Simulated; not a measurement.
Reactions of FH5N2OSi, SMILES `N[Si](N)(O)F`.

Isolated molecules relaxed with PBE0-D4/def2-TZVP; ΔE leaves out vibrations. CCSD(T)/CBS is the MP2 limit (def2-TZVPP, def2-QZVPP) plus CCSD(T) − MP2 in def2-TZVPP, frozen cores. This one scheme is used for every species, atoms too. Functionals use def2-TZVPP. Open shells (•) are unrestricted, without spin–orbit coupling. Spin–orbit coupling would lower the free atoms: a little for F, O, Si. For Br outer-core shells are correlated without core-valence functions, so the limit isn't a true one: a few kJ/mol of doubt a bond, and 10 to 20 or more in all where bonds break to atoms. Scalar relativity is left out up to krypton. Each species was taken in one conformer, which may not be the lowest.

```
                                       reaction  MP2/CBS(def2) (kJ/mol)  PBE0-D4 (kJ/mol)  r2SCAN-D4 (kJ/mol)  ωB97X-V (kJ/mol)
   `N[Si](N)(O)F` → F• + 5 H• + 2 N• + O• + Si•                    3999              3845                3867              3899
`N[Si](N)(O)F` + `C=N` → `C=N[Si](N)(O)F` + NH₃                      21                21                  21                23
  `N[Si](N)(O)F` + `BS` → `BS[Si](N)(O)F` + NH₃                      17                15                  18                23
               `N[Si](N)(O)F` → `N[Si]F` + `NO`                     594               552                 569               554
    `N[Si](N)(O)F` + H–F → `N[Si](N)(F)F` + H₂O                     -44               -44                 -48               -46
               `N[Si](N)(O)F` → `N[Si]N` + `OF`                     875               812                 826               819
    `N[Si](N)(O)F` + H₂O → `N[Si](O)(O)F` + NH₃                     -41               -41                 -46               -44
`N[Si](N)(O)F` + `C=N` → `C=N[Si](N)(N)F` + H₂O                      60                62                  66                66
   `N[Si](N)(O)F` + HBr → `N[Si](N)(O)Br` + H–F                      42                45                  56                56
   `N[Si](N)(O)F` + HCl → `N[Si](N)(F)Cl` + H₂O                       1                 1                   6                 7
```

Problem. Give the CCSD(T)/CBS values in the same order. (Estimate.)

Solution. Computed: 3905, 23, 20, 565, -46, 834, -42, 64, 51, 6 kJ/mol.

Largest T1 diagnostic: 0.015, for `BS`.

Wall-clock times of runs on species here (2 to 12 atoms): PBE0-D4/def2-TZVPP single point (19 runs), 0.15 to 12 s each on 2 to 4 threads; r2SCAN-D4/def2-TZVPP single point (19 runs), 0.45 to 16 s each on 2 to 4 threads; CCSD(T)/def2-TZVPP single point (19 runs), 0.25 s to 5.9 min each on 2 to 4 threads; CCSD(T)/def2-QZVPP single point (10 runs), 0.75 s to 3.8 min each on 2 threads, plus one NVIDIA H100 GPU for one of the runs; PBE0-D4/def2-TZVP vibrational analysis (17 runs), 0.8 s to 6.4 min each on 2 to 4 threads; MP2/def2-QZVPP single point (8 runs), 7.5 to 60 s each on 4 threads. They ran on various AMD EPYC, Arm Neoverse and Intel Xeon processors (where recorded). Some hosts and some GPUs were shared with other jobs. The program was a development build.
